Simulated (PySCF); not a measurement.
An unknown gives this computed stick spectrum. Theory: TDDFT B3LYP/def2-SVPD, vertical, gas phase, core orbitals frozen in the response (PySCF 2.14.0, density-fitted response routines). Geometries: GFN2-xTB, one conformer each.

```tsv
state	E (eV)	f
S1	3.26	0.0003
S2	5.43	0.0042
S3	5.50	0.011
S4	5.88	0.0040
S5	6.09	0.036
S6	6.15	0.0096
S7	6.36	0.0026
S8	6.57	0.035
```

Orbital energies (eV): HOMO-3 -9.82, HOMO-2 -9.27, HOMO-1 -8.92, HOMO -7.30, LUMO -2.45, LUMO+1 -0.86, LUMO+2 -0.29.

Question: Which structure fits?
A. `C=N[SiH]1CC=CC1`
B. `[SiH2]1O[SiH2]C(=O)[C@@H]1C#N`
C. `[SiH3]O[SiH]1CC=CC1`

Answer: B. Its S1, at 3.26 eV, is the lowest among the candidates; the nearest of the others has S1 at 4.00 eV. S1 is HOMO→LUMO (98%). Löwdin shares by element: HOMO oxygen 47% or more, carbon 27% or more, silicon 9% or more (atoms not listed hold the other 17%); LUMO carbon 42% or more, oxygen 30% or more, silicon 8% or more (atoms not listed hold the other 20%). At the same level the other candidates give, for their lowest levels:
- `[SiH3]O[SiH]1CC=CC1`: 6.12 eV (f 0.002); 6.39 eV (f 0.005); 6.63 eV (f 0.000); 6.85 eV (f 0.003); 6.90 eV (f 0.053); T1 4.52 eV; HOMO -6.86, LUMO -0.10 eV
- `C=N[SiH]1CC=CC1`: 4.00 eV (f 0.000); 4.87 eV (f 0.000); 6.03 eV (f 0.162); 6.29 eV (f 0.057); 6.36 eV (f 0.005); T1 3.41 eV; HOMO -6.72, LUMO -1.15 eV
Triplets come from the Tamm–Dancoff approximation.

Time and hardware: 3 timed runs behind this (TDDFT B3LYP/def2-SVPD; inputs of 13 to 17 atoms) needed 47 to 62 s of wall time each, on one thread of Arm Neoverse V1 or Intel Xeon at 2.7 GHz. The hosts were shared with other jobs, which can slow a run.
